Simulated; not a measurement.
Isolated molecules relaxed with PBE0-D4/def2-TZVP; ΔE leaves out vibrations. CBS: MP2 limit from def2 TZ/QZ plus the TZ coupled-cluster correction, frozen cores. This one scheme is used for every species, atoms too. DFT in def2-TZVPP. B3LYP here is the variant with VWN-RPA as its local correlation; programs differ in this. HSE06 is defined as in plane-wave codes. No spin–orbit coupling; open shells (•) take unrestricted orbitals. Spin–orbit coupling would lower the free atoms: a little for B, C, O. Each species was taken in one conformer, which may not be the lowest.

Consider the atomization: `BNCO` → B• + C• + 6 H• + N• + O•.

```tsv
level	ΔE (kcal/mol)	difference from CCSD(T)/CBS
PBE-D4	913.8	22.1
revPBE-D4	890.0	-1.7
BLYP-D4	898.0	6.3
r2SCAN-D4	893.6	1.9
PBE0-D4	895.0	3.3
B3LYP-D4	897.4	5.7
r2SCANh-D4	887.6	-4.1
r2SCAN0-D4	879.1	-12.6
HSE06-D4	895.8	4.1
BHLYP-D4	868.4	-23.3
CAM-B3LYP-D4	902.1	10.4
ωB97X-V	895.5	3.8
B2PLYP	887.0	-4.7
PBE-QIDH	885.5	-6.2
PBE	910.7	19.0
revPBE	878.3	-13.4
BLYP	890.7	-1.0
r2SCAN	892.8	1.1
PBE0	892.4	0.7
B3LYP	892.3	0.6
r2SCANh	886.8	-4.9
r2SCAN0	878.2	-13.5
HSE06	893.4	1.7
BHLYP	865.0	-26.7
CAM-B3LYP	899.5	7.8
LC-ωPBE	892.3	0.6
HF/def2-SVP	650.5	-241.2
MP2/def2-SVP	855.7	-36.0
CCSD/def2-SVP	837.8	-53.9
CCSD(T)/def2-SVP	845.9	-45.8
HF/def2-TZVPP	641.4	-250.3
MP2/def2-TZVPP	882.3	-9.4
SCS-MP2/def2-TZVPP	881.3	-10.4
CCSD/def2-TZVPP	855.9	-35.8
CCSD(T)/def2-TZVPP	868.4	-23.3
HF/def2-QZVPP	642.6	-249.1
MP2/def2-QZVPP	896.1	4.4
SCS-MP2/def2-QZVPP	897.0	5.3
MP2/CBS(def2)	905.6	13.9
CCSD/CBS(def2)	879.1	-12.6
CCSD(T)/CBS	891.7	0
```

Largest T1 diagnostic among the species: 0.014.

At CCSD(T), def2-SVP lies −45.8 kcal/mol from the extrapolated value and def2-TZVPP −23.3 kcal/mol: correlation converges slowly with the basis, and small sets miss more of it in the bonded molecule than in its fragments. In def2-TZVPP, CCSD(T) changes the Hartree–Fock value by +227.1 kcal/mol (the triples alone add +12.6 kcal/mol) and MP2 changes it by +241.0 kcal/mol; breaking electron pairs costs correlation energy, which Hartree–Fock lacks. From PBE to PBE0 (25 % exact exchange), in def2-TZVPP and without D4, ΔE moves by −18.3 kcal/mol: exact exchange takes away binding that semilocal exchange gives to molecules.

For atomizations the MP2-based limit and the directly extrapolated one differ by several kJ/mol either way, and by 10 to 25 for some Ge, Se and Sn compounds, so smaller differences from it don't rank the levels.

Wall times of runs on species here (10 atoms): revPBE-D4/def2-TZVPP single point, 2.1 s; BHLYP-D4/def2-TZVPP single point, 2.8 s; CCSD(T)/def2-SVP single point, 3.3 s; r2SCANh-D4/def2-TZVPP single point, 4.7 s; MP2/def2-QZVPP single point, 21 s; PBE0-D4/def2-TZVP vibrational analysis, 1.9 min. They ran on 2 threads of Arm Neoverse V1. The hosts were shared, and the program was a development build.
